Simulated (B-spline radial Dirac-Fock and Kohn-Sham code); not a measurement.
## X-ray form factors of uranium in several charge states

Method: Dirac-Fock orbitals of the configuration average with a finite nucleus. Computed with a radial finite-basis atomic code.

Configurations: U⁶⁹⁺ [Ar] 3d5; U⁷⁰⁺ [Ar] 3d4; U⁷²⁺ [Ar] 3d2; U⁷³⁺ [Ar] 3d1; U⁷⁵⁺ [Ne] 3s2 3p5. The first column is f₀ of U⁶⁹⁺, the others are differences from it.

```
s (Å⁻¹)    U⁶⁹⁺  Δ U⁷⁰⁺  Δ U⁷²⁺  Δ U⁷³⁺  Δ U⁷⁵⁺
      0  23.000  -1.000  -3.000  -4.000  -6.000
   0.05  22.994  -1.000  -2.999  -3.998  -5.998
    0.1  22.977  -0.998  -2.995  -3.994  -5.990
   0.15  22.948  -0.996  -2.989  -3.986  -5.979
    0.2  22.907  -0.994  -2.981  -3.975  -5.962
   0.25  22.856  -0.990  -2.970  -3.961  -5.941
    0.3  22.793  -0.985  -2.957  -3.944  -5.915
   0.35  22.718  -0.980  -2.942  -3.924  -5.884
    0.4  22.633  -0.974  -2.925  -3.901  -5.849
   0.45  22.537  -0.968  -2.905  -3.875  -5.810
    0.5  22.430  -0.960  -2.883  -3.846  -5.766
    0.6  22.186  -0.943  -2.833  -3.780  -5.666
    0.7  21.902  -0.923  -2.775  -3.704  -5.550
    0.8  21.581  -0.901  -2.710  -3.618  -5.420
    0.9  21.226  -0.877  -2.638  -3.523  -5.275
      1  20.838  -0.850  -2.560  -3.419  -5.118
    1.1  20.422  -0.822  -2.476  -3.308  -4.950
    1.2  19.980  -0.792  -2.387  -3.191  -4.772
    1.4  19.033  -0.728  -2.198  -2.941  -4.393
    1.6  18.023  -0.660  -1.999  -2.677  -3.992
```
